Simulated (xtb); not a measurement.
xtb input (GFN1-xTB):

```bash
xtb mol.xyz --gfn 1 --opt tight --chrg 0 --uhf 3
```
mol.xyz:
```
2

W     -0.00000000    -0.00000000    -0.02254460
H      0.00000000     0.00000000     1.66830005
```

Output:

```
           -------------------------------------------------
          |                Calculation Setup                |
           -------------------------------------------------

           -------------------------------------------------
          |                 G F N 1 - x T B                 |
           -------------------------------------------------

        Reference                      10.1021/acs.jctc.7b00118
      * Hamiltonian:
        H0-scaling (s, p, d)           1.850000    2.250000    2.000000
        zeta-weighting                 0.000000
      * Dispersion:
        s8                             2.400000
        a1                             0.630000
        a2                             5.000000
        s9                             0.000000
      * Repulsion:
        kExp                           1.500000
        rExp                           1.000000
      * Coulomb:
        alpha                          2.000000
        third order                    atomic
        anisotropic                    false
      * Halogen bond correction:
        rad-scale                      1.300000
        damping                        0.440000

          ...................................................
          :                      SETUP                      :
          :.................................................:
          :  # basis functions                  12          :
          :  # atomic orbitals                  11          :
          :  # shells                            5          :
          :  # electrons                         7          :
          :  # halogen bonds                     0          :
          :  max. iterations                   250          :
          :  Hamiltonian                  GFN1-xTB          :
          :  restarted?                      false          :
          :  GBSA solvation                  false          :
          :  PC potential                    false          :
          :  electronic temp.          300.0000000     K    :
          :  accuracy                    1.0000000          :
          :  -> integral cutoff          0.2500000E+02      :
          :  -> integral neglect         0.1000000E-07      :
          :  -> SCF convergence          0.1000000E-05 Eh   :
          :  -> wf. convergence          0.2000000E-04 e    :
          :  Broyden damping             0.4000000          :
          :  net charge                          0          :
          :  unpaired electrons                  3          :
          ...................................................

 iter      E             dE          RMSdq      gap      omega  full diag
   1     -2.5602585 -0.256026E+01  0.171E+01    0.99       0.0  T
   2     -2.5603527 -0.941867E-04  0.103E+01    1.00       1.0  T
   3     -2.5603534 -0.708280E-06  0.998E-02    1.01       1.0  T
   4     -2.5603586 -0.511777E-05  0.619E-03    1.01      11.4  T
   5     -2.5603586 -0.975325E-08  0.279E-04    1.01     253.7  T
   6     -2.5603586 -0.120970E-11  0.117E-05    1.01    6032.2  T
   7     -2.5603586 -0.590639E-13  0.682E-08    1.01  100000.0  T
[...]

   *** convergence criteria satisfied after 3 iterations ***

         #    Occupation            Energy/Eh            Energy/eV
      -------------------------------------------------------------
         1        2.0000           -0.4261501             -11.5961
         2        1.2500           -0.3362278              -9.1492
         3        1.2500           -0.3362278              -9.1492
         4        1.2500           -0.3362278              -9.1492
         5        1.2500           -0.3362278              -9.1492 (HOMO)
         6                         -0.2988263              -8.1315 (LUMO)
         7                         -0.1274532              -3.4682
         8                         -0.1274532              -3.4682
         9                         -0.1186015              -3.2273
        10                          0.0027386               0.0745
        11                          0.6136459              16.6982
      -------------------------------------------------------------
                  HL-Gap            0.0374015 Eh            1.0177 eV
             Fermi-level           -0.3270701 Eh           -8.9000 eV

 SCC (total)                   0 d,  0 h,  0 min,  0.000 sec
 SCC setup                      ...        0 min,  0.000 sec (  8.043%)
 Dispersion                     ...        0 min,  0.000 sec (  1.361%)
 classical contributions        ...        0 min,  0.000 sec (  0.502%)
 integral evaluation            ...        0 min,  0.000 sec ( 44.864%)
 iterations                     ...        0 min,  0.000 sec ( 16.331%)
 molecular gradient             ...        0 min,  0.000 sec ( 20.926%)
 printout                       ...        0 min,  0.000 sec (  6.218%)

         :::::::::::::::::::::::::::::::::::::::::::::::::::::
         ::                     SUMMARY                     ::
         :::::::::::::::::::::::::::::::::::::::::::::::::::::
         :: total energy              -2.555059270871 Eh    ::
         :: gradient norm              0.000007988226 Eh/a0 ::
         :: HOMO-LUMO gap              1.017747183178 eV    ::
         ::.................................................::
         :: SCC energy                -2.560792383491 Eh    ::
         :: -> electrostatic           0.006257961500 Eh    ::
         :: repulsion energy           0.005895348806 Eh    ::
         :: dispersion energy         -0.000162236186 Eh    ::
         :: halogen bond corr.         0.000000000000 Eh    ::
         :: add. restraining           0.000000000000 Eh    ::
         :: total charge               0.000000000003 e     ::
         :::::::::::::::::::::::::::::::::::::::::::::::::::::

           -------------------------------------------------
          |                Property Printout                |
           -------------------------------------------------

    * Orbital Energies and Occupations

         #    Occupation            Energy/Eh            Energy/eV
      -------------------------------------------------------------
         1        2.0000           -0.4261501             -11.5961
         2        1.2500           -0.3362278              -9.1492
         3        1.2500           -0.3362278              -9.1492
         4        1.2500           -0.3362278              -9.1492
         5        1.2500           -0.3362278              -9.1492 (HOMO)
         6                         -0.2988263              -8.1315 (LUMO)
         7                         -0.1274532              -3.4682
         8                         -0.1274532              -3.4682
         9                         -0.1186015              -3.2273
        10                          0.0027386               0.0745
        11                          0.6136459              16.6982
      -------------------------------------------------------------
                  HL-Gap            0.0374015 Eh            1.0177 eV
             Fermi-level           -0.3270701 Eh           -8.9000 eV

  Mulliken/CM5 charges         n(s)   n(p)   n(d)
     1W     0.21594  0.20806   0.123  0.188  5.473
     2H    -0.21594 -0.20806   1.216  0.000  0.000

Wiberg/Mayer (AO) data.
largest (>0.10) Wiberg bond orders for each atom

 ---------------------------------------------------------------------------
     #   Z sym  total        # sym  WBO       # sym  WBO       # sym  WBO
 ---------------------------------------------------------------------------
     1  74 W    0.953 --     2 H    0.953
     2   1 H    0.953 --     1 W    0.953
 ---------------------------------------------------------------------------

Topologies differ in total number of bonds
Writing topology from bond orders to xtbtopo.mol

 dipole moment from electron density (au)
     X       Y       Z
   0.0000   0.0000  -2.1657  total (Debye):    5.505

           -------------------------------------------------
          |                Geometry Summary                 |
           -------------------------------------------------

      molecular mass/u    :      184.8497183
   center of mass at/Å    :        0.0000000       0.0000000      -0.0088610
  moments of inertia/u·Å² :        0.0000000E+00   0.2835429E+01   0.2835429E+01
rotational constants/cm⁻¹ :             Infinity   0.5945355E+01   0.5945355E+01

optimized geometry written to: xtbopt.xyz

           -------------------------------------------------
          | TOTAL ENERGY               -2.555059270871 Eh   |
          | GRADIENT NORM               0.000007988226 Eh/α |
          | HOMO-LUMO GAP               1.017747183178 eV   |
           -------------------------------------------------

------------------------------------------------------------------------
------------------------------------------------------------------------
 total:
 SCF:
Note: The following floating-point exceptions are signalling: IEEE_DIVIDE_BY_ZERO IEEE_UNDERFLOW_FLAG IEEE_DENORMAL
normal termination of xtb
 ANC optimizer:
```
